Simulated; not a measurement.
The same ligand exchange along the group O, S, Se.

Calculated with an electronic-structure code (gas phase, PBE0-D4/def2-TZVP geometries, no zero-point term in ΔE). CCSD(T)/CBS is the MP2 limit (def2-TZVPP, def2-QZVPP) plus CCSD(T) − MP2 in def2-TZVPP, frozen cores. This one scheme is used for every species. Functionals use def2-TZVPP. For Se outer-core shells are correlated without core-valence functions, which leaves a few kJ/mol of doubt a bond. Scalar relativity is left out up to krypton. One conformer a species, not always the lowest.

```tsv
reaction	CCSD(T)/CBS(def2) (kJ/mol)
`C[O][Zn][CH3]` + PH₃ → `[CH3][Zn][PH2]` + CH₃OH	?
`C[S][Zn][CH3]` + PH₃ → `[CH3][Zn][PH2]` + CH₃SH	34
`[CH3][Zn][Se]C` + PH₃ → `[CH3][Zn][PH2]` + `C[SeH]`	54
```

**Question.** Fill in the missing values. (An estimate is asked.)

**Answer.** The program gave: `C[O][Zn][CH3]` + PH₃ → `[CH3][Zn][PH2]` + CH₃OH: -13.0 kJ/mol.

Largest T1 diagnostic: 0.015, for `C[O][Zn][CH3]`.

Wall-clock times of runs on species here: PBE0-D4/def2-TZVP vibrational analysis (8 runs), 7.5 s to 2.2 min each. They ran on 2 to 4 threads of various AMD EPYC, Arm Neoverse and Intel Xeon processors (where recorded), plus one NVIDIA H100 GPU for one of the runs. Some shared hosts and GPUs; development build.
